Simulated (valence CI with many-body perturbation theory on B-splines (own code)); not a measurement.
## Which ion has this spectrum?

A relativistic CI+MBPT calculation for an atom or ion with 40 electrons gives these levels (cm⁻¹):

| J | Parity | E | g |
| --- | --- | --- | --- |
| 0 | even | 0 |  |
| 1 | even | 1343045 | 1.49 |
| 4 | even | 1414609 | 1.04 |
| 2 | even | 1439533 | 1.16 |
| 3 | even | 1455138 | 1.08 |
| 2 | even | 2731625 | 1.36 |
| 0 | even | 2738117 |  |
| 4 | even | 2757665 | 1.12 |
| 3 | even | 2767651 | 1.19 |
| 5 | even | 2787607 | 1.08 |
| 6 | even | 2807260 | 1.06 |
| 1 | even | 2822260 | 1.00 |
| 3 | even | 2831194 | 1.02 |
| 4 | even | 2842397 | 1.03 |

The energies are calculated, and their last digits are not significant.

**Question.** Which is it?
A. Lv76+
B. Fl74+
C. Mc75+
D. Cn72+

**Answer.** B. Fl74+, ground level (4d3/2^4) J=0.

The calculation behind this took 40 s of wall time on one thread of Intel Xeon at 2.3 GHz. The host was shared with other jobs, which can slow a run.
